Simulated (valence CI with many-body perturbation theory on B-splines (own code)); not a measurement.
Cm XLVIII: E2, M1 decay

Method: configuration interaction combined with many-body perturbation theory (CI+MBPT): three valence electrons over a frozen Dirac-Fock core [Kr] 4d10, radial functions for each j: 8 s, 8 p, 9 d, 9 f, 6 g, 3 h, 2 i, with the one-electron correlation potential Σ1, the two-electron term Σ2, the three-electron term Σ3, Breit, model QED; selected CI, second order for the rest, scaled by the run's own slope (own B-spline code, finite nucleus).

The last digits are not significant, and no measured levels were compared; by estimate large intervals hold to a few tenths of a per cent, small ones and those within an open d or f shell to about a per cent. Core correlation moves these levels by up to 6800 cm⁻¹, and in measured spectra 5 to 20 % of such shifts remained as error; rates that hang on mixing are uncertain with them. Only levels of the ground parity were solved; by the run's estimate the other parity begins above the list, which can be wrong where configurations are misplaced.

Lines 1 to 50 of 120 in falling wavelength, among levels below 662270 cm⁻¹, chosen from the decays that carry over 1 % of a level's rate. Wavelengths and rates use the calculated energies. Electric multipoles are in the length gauge, E1 and E2 with the static RPA response of the core. Weak lines are less certain than strong ones. Lines between different terms over intervals too small for the method are left out, as are lines whose strength nearly cancels. The highest levels of a list are the least certain. Branching is blank where the lifetime is uncertain.

Levels are named by their leading jj configuration (3d3/2^4 stands for four electrons in 3d with j = 3/2), which in mixed levels can hold well under half, so a name can repeat and another be missing. Letters in brackets count levels of one name in rising energy.

| λ vac (Å) | Upper | Lower | Type | A (s⁻¹) | Branch % |
| --- | --- | --- | --- | --- | --- |
| 5250 | (4f5/2^2 4f7/2) J=9/2 [b] | (4f5/2^2 4f7/2) J=11/2 [b] | M1 | 4.94e+01 | 1.2 |
| 3809 | (4f5/2^2 4f7/2) J=7/2 [a] | (4f5/2^2 4f7/2) J=9/2 [a] | M1 | 2.48e+02 | 2.1 |
| 3339 | (4f5/2^2 4f7/2) J=15/2 | (4f5/2^2 4f7/2) J=13/2 | M1 | 2.52e+02 | 100.0 |
| 2537 | (4f5/2^3) J=5/2 | (4f5/2^3) J=3/2 | M1 | 5.51e+01 | 96.2 |
| 2416 | (4f5/2^2 4f7/2) J=9/2 [b] | (4f5/2^2 4f7/2) J=7/2 [b] | M1 | 1.01e+03 | 24.8 |
| 2079 | (4f5/2^2 4f7/2) J=1/2 | (4f5/2^2 4f7/2) J=3/2 [a] | M1 | 7.38e+02 | 2.0 |
| 2030 | (4f5/2^2 4f7/2) J=3/2 [b] | (4f5/2^2 4f7/2) J=3/2 [a] | M1 | 1.03e+03 | 5.8 |
| 1942 | (4f5/2^2 4f7/2) J=3/2 [b] | (4f5/2^2 4f7/2) J=5/2 [a] | M1 | 3.53e+02 | 2.0 |
| 1875 | (4f5/2^2 4f7/2) J=13/2 | (4f5/2^2 4f7/2) J=11/2 [a] | M1 | 2.59e+03 | 99.9 |
| 1842 | (4f5/2 4f7/2^2) J=11/2 [b] | (4f5/2 4f7/2^2) J=9/2 [a] | M1 | 8.90e+02 | 1.8 |
| 1795 | (4f5/2^2 4f7/2) J=11/2 [b] | (4f5/2^2 4f7/2) J=13/2 | M1 | 2.70e+02 | 6.4 |
| 1763 | (4f5/2 4f7/2^2) J=7/2 [c] | (4f5/2 4f7/2^2) J=5/2 [b] | M1 | 1.42e+03 | 2.8 |
| 1617 | (4f5/2 4f7/2^2) J=17/2 | (4f5/2 4f7/2^2) J=15/2 | M1 | 1.32e+03 | 4.1 |
| 1441 | (4f5/2 4f7/2^2) J=7/2 [b] | (4f5/2 4f7/2^2) J=9/2 [b] | M1 | 1.07e+03 | 1.8 |
| 1320 | (4f5/2^2 4f7/2) J=11/2 [b] | (4f5/2^2 4f7/2) J=9/2 [a] | M1 | 8.40e+02 | 20.1 |
| 1154 | (4f5/2 4f7/2^2) J=7/2 [b] | (4f5/2^2 4f7/2) J=7/2 [c] | M1 | 4.69e+03 | 7.7 |
| 1112 | (4f5/2^2 4f7/2) J=5/2 [a] | (4f5/2^3) J=5/2 | M1 | 2.82e+03 | 7.2 |
| 1099 | (4f5/2^2 4f7/2) J=7/2 [c] | (4f5/2^2 4f7/2) J=9/2 [b] | M1 | 1.14e+03 | 4.0 |
| 1085 | (4f5/2^2 4f7/2) J=3/2 [a] | (4f5/2^3) J=5/2 | M1 | 1.68e+03 | 4.6 |
| 1083 | (4f5/2 4f7/2^2) J=13/2 [b] | (4f5/2 4f7/2^2) J=13/2 [a] | M1 | 1.09e+03 | 3.1 |
| 1072 | (4f5/2^2 4f7/2) J=7/2 [a] | (4f5/2^3) J=5/2 | M1 | 4.82e+02 | 4.0 |
| 1055 | (4f5/2^2 4f7/2) J=9/2 [b] | (4f5/2^2 4f7/2) J=9/2 [a] | M1 | 1.61e+03 | 39.3 |
| 1049 | (4f5/2 4f7/2^2) J=11/2 [a] | (4f5/2^2 4f7/2) J=11/2 [b] | M1 | 2.13e+03 | 3.6 |
| 985.3 | (4f5/2^3) J=5/2 | (4f5/2^3) J=9/2 | E2 | 2.15e+00 | 3.8 |
| 955.5 | (4f5/2 4f7/2^2) J=7/2 [b] | (4f5/2 4f7/2^2) J=7/2 [a] | M1 | 3.27e+03 | 5.4 |
| 939.8 | (4f5/2 4f7/2^2) J=3/2 [a] | (4f5/2^2 4f7/2) J=3/2 [b] | M1 | 1.32e+03 | 1.4 |
| 936.3 | (4f5/2 4f7/2^2) J=3/2 [a] | (4f5/2^2 4f7/2) J=5/2 [b] | M1 | 5.00e+03 | 5.3 |
| 923.6 | (4f5/2 4f7/2^2) J=9/2 [b] | (4f5/2^2 4f7/2) J=9/2 [b] | M1 | 1.46e+04 | 17.4 |
| 917.1 | (4f5/2^2 4f7/2) J=11/2 [b] | (4f5/2^2 4f7/2) J=11/2 [a] | M1 | 7.10e+02 | 17.0 |
| 908.8 | (4f5/2 4f7/2^2) J=13/2 [a] | (4f5/2^2 4f7/2) J=13/2 | M1 | 1.02e+04 | 8.4 |
| 900.6 | (4f5/2 4f7/2^2) J=9/2 [c] | (4f5/2 4f7/2^2) J=11/2 [a] | M1 | 7.12e+02 |  |
| 893.8 | (4f5/2^2 4f7/2) J=7/2 [c] | (4f5/2^2 4f7/2) J=5/2 [b] | M1 | 1.08e+04 | 37.6 |
| 874.7 | (4f5/2 4f7/2^2) J=9/2 [c] | (4f5/2 4f7/2^2) J=7/2 [a] | M1 | 7.44e+03 |  |
| 873.9 | (4f5/2 4f7/2^2) J=7/2 [a] | (4f5/2^2 4f7/2) J=7/2 [b] | M1 | 2.59e+03 | 3.1 |
| 859.5 | (4f5/2 4f7/2^2) J=7/2 [c] | (4f5/2^2 4f7/2) J=7/2 [c] | M1 | 1.03e+04 | 20.3 |
| 846.4 | (4f5/2 4f7/2^2) J=15/2 | (4f5/2^2 4f7/2) J=15/2 | M1 | 2.37e+04 | 42.9 |
| 830.3 | (4f5/2 4f7/2^2) J=11/2 [b] | (4f5/2^2 4f7/2) J=9/2 [b] | M1 | 9.64e+03 | 19.2 |
| 829.9 | (4f5/2^2 4f7/2) J=7/2 [b] | (4f5/2^3) J=5/2 | M1 | 4.57e+04 | 96.5 |
| 825.1 | (4f5/2 4f7/2^2) J=9/2 [c] | (4f5/2 4f7/2^2) J=9/2 [a] | M1 | 3.06e+03 |  |
| 801.6 | (4f5/2 4f7/2^2) J=5/2 [a] | (4f5/2^2 4f7/2) J=3/2 [b] | M1 | 6.00e+03 | 9.7 |
| 780.7 | (4f5/2^2 4f7/2) J=9/2 [b] | (4f5/2^2 4f7/2) J=11/2 [a] | M1 | 2.44e+02 | 6.0 |
| 773.0 | (4f5/2^2 4f7/2) J=5/2 [a] | (4f5/2^3) J=3/2 | M1 | 3.65e+04 | 92.8 |
| 760.5 | (4f7/2^3) J=9/2 | (4f5/2 4f7/2^2) J=9/2 [b] | M1 | 9.33e+03 |  |
| 760.0 | (4f5/2^2 4f7/2) J=3/2 [a] | (4f5/2^3) J=3/2 | M1 | 3.48e+04 | 95.4 |
| 755.2 | (4f5/2^2 4f7/2) J=7/2 [c] | (4f5/2^2 4f7/2) J=7/2 [b] | M1 | 4.82e+03 | 16.8 |
| 742.2 | (4f5/2 4f7/2^2) J=9/2 [a] | (4f5/2^2 4f7/2) J=7/2 [a] | M1 | 2.29e+04 | 21.8 |
| 739.1 | (4f5/2^2 4f7/2) J=11/2 [a] | (4f5/2^3) J=9/2 | M1 | 7.47e+04 | 100.0 |
| 725.0 | (4f7/2^3) J=15/2 | (4f5/2 4f7/2^2) J=15/2 | M1 | 3.37e+04 |  |
| 716.9 | (4f5/2 4f7/2^2) J=11/2 [b] | (4f5/2^2 4f7/2) J=11/2 [b] | M1 | 3.17e+04 | 63.1 |
| 709.0 | (4f5/2^2 4f7/2) J=5/2 [b] | (4f5/2^3) J=5/2 | M1 | 2.67e+04 | 55.4 |

The calculation behind this took 77 s of wall time on one thread of Intel Xeon at 2.3 GHz. The host was shared with other jobs.
